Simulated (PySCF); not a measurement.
Screening by computed properties: pick the candidate that meets the target.

Species are written as SMILES; each is one conformer at its optimised geometry, gas phase, non-relativistic unless stated. Electronic properties by PySCF.

The conformers computed, where there is a choice (atom-mapped SMILES and torsion angles):
- `[H]/[N:1]=[C:2](\[CH2:3][SiH3:4])[CH2:5][C:6]#[C:7][SiH3:8]`: N1–C2–C3–Si4 -92°, N1–C2–C5–C6 -122°
- `[CH:1]#[C:2][C:3](=[O:4])[c:5]1[cH:6][cH:7][cH:8][cH:9][cH:10]1`: C2–C3–C5–C6 180°
- `[H]/[N:1]=[CH:2]\[c:3]1[cH:4][cH:5][cH:6][s:7]1`: N1–C2–C3–C4 0°
- `[CH3:1][O:2][Si:3]([F:4])([O:5][CH3:6])[C:7](=[O:8])[OH:9]`: C1–O2–Si3–F4 -76°, O2–Si3–O5–C6 163°, O2–Si3–C7–O8 -23°, H–O9–C7–Si3 180°
- `[O:1]=[P@H:2]1[CH:3]=[CH:4][C@H:5]([C:6]([F:7])([F:8])[F:9])[CH:10]=[CH:11]1`: C4–C5–C6–F7 57°
- `[CH3:1][CH2:2][C@@H:3]1[CH2:4][C@@H:5]([C:6]#[N:7])[C@H:8]1[SiH2:9][F:10]`: C1–C2–C3–C4 -71°, C5–C8–Si9–F10 -175°

**Question.** Wanted: smallest rotational constant below 0.7 GHz (GFN2-xTB) and dipole moment below 3.3 D (PBE0/pcSseg-1), at GFN2-xTB geometries. Which candidate meets both?
A. `O=[P@H]1C=C[C@H](C(F)(F)F)C=C1`
B. `[H]/N=C(\C[SiH3])CC#C[SiH3]`
C. `O([Si](OC)(C(O)=O)F)C`
D. `C#CC(=O)c1ccccc1`
E. `[H]/N=C\C1=CC=CS1`

**Answer.** B. Computed values:
```csv
species,smallest rotational constant,dipole moment
[H]/N=C(\C[SiH3])CC#C[SiH3],0.485 GHz,2.11 D
O=[P@H]1C=C[C@H](C(F)(F)F)C=C1,0.627 GHz,3.74 D
C#CC(=O)c1ccccc1,0.739 GHz,3.46 D
O([Si](OC)(C(O)=O)F)C,0.882 GHz,1.61 D
[H]/N=C\C1=CC=CS1,1.326 GHz,3.09 D
```

**Question.** Wanted: HOMO–LUMO gap above 8 eV (PBE0/pcSseg-1) and HOMO energy below -7.9 eV (PBE0/pcSseg-1), at GFN2-xTB geometries. Which candidate meets both?
A. `CC[C@@H]1C[C@@H](C#N)[C@H]1[SiH2]F`
B. `CO[Si](F)(OC)C(=O)O`
C. `[H]/N=C(\C[SiH3])CC#C[SiH3]`
D. `c1cc(ccc1)C(C#C)=O`

**Answer.** A. Computed values:
| species | HOMO–LUMO gap | HOMO energy |
| --- | --- | --- |
| c1cc(ccc1)C(C#C)=O | 5.45 eV | -7.78 eV |
| [H]/N=C(\C[SiH3])CC#C[SiH3] | 7.01 eV | -7.36 eV |
| CO[Si](F)(OC)C(=O)O | 7.21 eV | -7.98 eV |
| CC[C@@H]1C[C@@H](C#N)[C@H]1[SiH2]F | 8.55 eV | -8.50 eV |

Timing: 6 timed runs behind this (PBE0/pcSseg-1 NMR shielding; inputs of 12 to 22 atoms) took 25 s to 2 min of wall time each (median 42 s), on one thread of Arm Neoverse V1 or Arm Neoverse V2 (where recorded). Some hosts were shared with other jobs, which can slow a run.
